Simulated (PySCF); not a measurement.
CAuClO, triplet, geometry from GFN2-xTB (such geometries of metal compounds can be far from the true shape) (the multiplicity is a formal guess) (core potentials on Au). Base run: PySCF with HF/def2-SVP.

The PySCF input:
```python
from pyscf import gto, scf

mol = gto.M(
    atom='''
Au   -0.061355   -0.164237   -0.125663
Cl   -0.020097    2.000007   -1.036711
O     0.375340   -1.951087    2.201528
C     0.364330   -0.902782    1.656542
''',
    basis='def2-svp',
    ecp={'Au': 'def2-svp'},
    charge=0,
    spin=2,
    verbose=4,
)

mf = scf.UHF(mol)
mf.kernel()
```

The base run was repeated with changes; each row names its change, and settings that it needs were set with it.

```json
[
 {"change": "base", "ΔE vs base (eV)": "0.00", "<S^2>": "2.044", "SCF cycles": "32", "outcome": "converged"},
 {"change": "charge = 1; multiplicity = 2", "ΔE vs base (eV)": "6.35", "<S^2>": "0.758", "SCF cycles": "29", "outcome": "converged"},
 {"change": "charge = 0; multiplicity = 1", "ΔE vs base (eV)": "___", "<S^2>": "___", "SCF cycles": "13", "outcome": "converged"},
 {"change": "charge = 0; multiplicity = 5", "ΔE vs base (eV)": "4.92", "<S^2>": "6.039", "SCF cycles": "29", "outcome": "converged"},
 {"change": "charge = -1; multiplicity = 2", "ΔE vs base (eV)": "-3.47", "<S^2>": "0.785", "SCF cycles": "20", "outcome": "converged"},
 {"change": "charge = 0; multiplicity = 7", "ΔE vs base (eV)": "-", "<S^2>": "-", "SCF cycles": "50", "outcome": "not converged"},
 {"change": "reference = restricted open-shell", "ΔE vs base (eV)": "-", "<S^2>": "-", "SCF cycles": "50", "outcome": "not converged"},
 {"change": "charge = 1; multiplicity = 4", "ΔE vs base (eV)": "___", "<S^2>": "___", "SCF cycles": "27", "outcome": "converged"},
 {"change": "charge = 1; multiplicity = 2; reference = restricted open-shell", "ΔE vs base (eV)": "6.47", "<S^2>": "0.750", "SCF cycles": "16", "outcome": "converged"},
 {"change": "charge = 2; multiplicity = 3", "ΔE vs base (eV)": "22.51", "<S^2>": "2.253", "SCF cycles": "34", "outcome": "converged"},
 {"change": "charge = 1; multiplicity = 4; reference = restricted open-shell", "ΔE vs base (eV)": "___", "<S^2>": "___", "SCF cycles": "23", "outcome": "converged"},
 {"change": "charge = -1; multiplicity = 2; reference = restricted open-shell", "ΔE vs base (eV)": "-3.30", "<S^2>": "0.750", "SCF cycles": "16", "outcome": "converged"}
]
```

Q: Fill in the missing entries.

A: 
- charge = 0; multiplicity = 1, ΔE vs base (eV): -2.24
- charge = 0; multiplicity = 1, <S^2>: 0.000
- charge = 1; multiplicity = 4, ΔE vs base (eV): 9.81
- charge = 1; multiplicity = 4, <S^2>: 3.798
- charge = 1; multiplicity = 4; reference = restricted open-shell, ΔE vs base (eV): 10.19
- charge = 1; multiplicity = 4; reference = restricted open-shell, <S^2>: 3.750

Open shells are given as the SCF converged; they aren't shown to be the lowest states, and a large step between rows can be another state.

All states are at the same geometry, so the differences are vertical. Another spin state of an ion may lie lower. Anions depend strongly on diffuse functions, and one that lies above the neutral species isn't bound at this level. A row whose <S^2> is well above S(S+1) is a mixture of spin states.
